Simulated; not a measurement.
Reactions of `O[SiH](Br)[O][AlH2]`.

Isolated molecules relaxed with PBE0-D4/def2-TZVP; ΔE leaves out vibrations. CCSD(T)/CBS is the MP2 limit (def2-TZVPP, def2-QZVPP) plus CCSD(T) − MP2 in def2-TZVPP, frozen cores. This one scheme is used for every species, atoms too. No spin–orbit coupling; open shells (•) take unrestricted orbitals. Spin–orbit coupling would lower the free atoms: a little for Al, O, Si; clearly for Br. Bonds to Br are less sure, by a few kJ/mol each and by 10 to 20 or more in all where they break to atoms, as the def2 sets lack core-valence functions. Scalar relativity is left out up to krypton. One conformer a species, not always the lowest.

```
                                                                             reaction  CCSD(T)/CBS(def2) (eV)
`O[SiH](Br)[O][AlH2]` + `O[SiH](O)[SiH3]` → `O[SiH]([SiH3])[O][AlH2]` + `O[SiH](O)Br`                    0.04
                          `O[SiH](Br)[O][AlH2]` + HCl → `O[SiH](Cl)Br` + `[OH][AlH2]`                    0.38
                       `O[SiH](Br)[O][AlH2]` + `C=N` → `C=N[SiH](O)Br` + `[OH][AlH2]`                    0.92
            `O[SiH](Br)[O][AlH2]` + `OP[SiH3]` → `O[P]([AlH2])[SiH3]` + `O[SiH](O)Br`                       ?
                           `O[SiH](Br)[O][AlH2]` + H₂O → `O[SiH](O)Br` + `[OH][AlH2]`                    0.30
                        `O[SiH](Br)[O][AlH2]` + CH₃OH → `CO[SiH](O)Br` + `[OH][AlH2]`                       ?
        `O[SiH](Br)[O][AlH2]` + `O=CN[SiH3]` → `O=C[N]([AlH2])[SiH3]` + `O[SiH](O)Br`                    0.76
                           `O[SiH](Br)[O][AlH2]` + NH₃ → `N[SiH](O)Br` + `[OH][AlH2]`                    0.74
                          `O[SiH](Br)[O][AlH2]` + `BS` → `B[S][AlH2]` + `O[SiH](O)Br`                       ?
                                `O[SiH](Br)[O][AlH2]` → Al• + Br• + 4 H• + 2 O• + Si•                   32.90
```

(1) Fill in the missing values. (Best estimate.)

Largest T1 diagnostic: 0.018, for Al•.

## Answers

(1) Computed: `O[SiH](Br)[O][AlH2]` + `OP[SiH3]` → `O[P]([AlH2])[SiH3]` + `O[SiH](O)Br`: +1.27 eV; `O[SiH](Br)[O][AlH2]` + CH₃OH → `CO[SiH](O)Br` + `[OH][AlH2]`: +0.23 eV; `O[SiH](Br)[O][AlH2]` + `BS` → `B[S][AlH2]` + `O[SiH](O)Br`: +0.65 eV.

Wall-clock times of runs on species here (2 to 12 atoms): PBE0-D4/def2-TZVPP single point (20 runs), 0.2 to 6 s each on 2 to 4 threads; PBE0-D4/def2-TZVP relaxation (20 runs), 0.65 to 88 s each on 2 to 4 threads, plus one NVIDIA H100 GPU for 2 of the runs; CCSD(T)/def2-TZVPP single point (20 runs), 0.25 s to 9.9 min each on 2 to 4 threads, plus one NVIDIA H100 GPU for 2 of the runs; PBE0-D4/def2-TZVP vibrational analysis (16 runs), 0.8 s to 3.7 min each on 2 to 4 threads, plus one NVIDIA H100 GPU for one of the runs. They ran on various AMD EPYC, Arm Neoverse and Intel Xeon processors (where recorded). Some hosts and some GPUs were shared with other jobs. The program was a development build.
